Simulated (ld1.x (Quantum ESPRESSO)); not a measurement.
# How hard is this Ag TM potential?

* Element: silver (Ag)
* Generator: ld1.x (Quantum ESPRESSO) 7.5
* Type: norm-conserving Troullier–Martins (Kleinman–Bylander form)
* Functional: PBEsol
* Relativity: scalar-relativistic
* Frozen core: [Kr]
* Valence charge: 11
* Reference configuration: 4d10 5s1 5p0
* Partial waves: 5s (bound): rc 2.15 bohr; 5p (bound, empty): rc 2.95 bohr; 4d (bound): rc 1.20 bohr
* Local potential: all-electron potential smoothed inside 1.10 bohr (lloc = -1)
* Core correction: a·sin(br)/r model core inside 1.10 bohr

The pseudo-atom Hamiltonian at the reference potential is diagonalised in spherical Bessel functions j_l(qr) that vanish at 20 bohr, with q² up to the cutoff. All-electron valence levels (Ry): 5s -0.3249, 5p -0.0491, 4d -0.5478.

Question: How do the lowest levels (Ry) of each channel move with the cutoff, and are there ghosts?

Answer:

```
cutoff (Ry)      s #1     s #2    s #3     p #1     p #2     d #1    d #2    f #1    f #2  Σ f·Δε (mRy)
          8   -4.6825  -0.3209  0.0115  -0.0488   0.0563   0.0597  0.1360  0.1113  0.2392        6078.0
         15  -11.1608  -0.3231  0.0114  -1.0260  -0.0489   0.0409  0.0850  0.1113  0.2392        5888.4
         21  -14.8801  -0.3247  0.0113  -2.9916  -0.0490  -0.1317  0.0660  0.1113  0.2392        4160.5
         35  -17.7606  -0.3248  0.0113  -5.9329  -0.0490  -0.4172  0.0640  0.1113  0.2392        1305.4
         50  -18.7960  -0.3249  0.0112  -7.0013  -0.0490  -0.5256  0.0637  0.1113  0.2392         221.4
         70  -19.1041  -0.3249  0.0112  -7.4491  -0.0490  -0.5459  0.0636  0.1113  0.2392          18.5
         90  -19.1640  -0.3249  0.0112  -7.5540  -0.0490  -0.5476  0.0636  0.1113  0.2392           1.1
        120  -19.1774  -0.3249  0.0112  -7.5810  -0.0490  -0.5477  0.0636  0.1113  0.2392           0.5
        400  -19.1789  -0.3249  0.0112  -7.5834  -0.0490  -0.5477  0.0636  0.1113  0.2392           0.0
```

Result: ghost states, extra bound levels that the all-electron valence spectrum of the same l lacks: s at -260.9 eV, p at -103.2 eV (a true bound ghost makes a file unfit for plane-wave use); 10 mRy is reached at 80 Ry and 1 mRy at 100 Ry.

2 of 7 tests not solved or not reliable.

Time and hardware: the run behind this took 1.9 s (wall time) on one thread (processor not recorded).
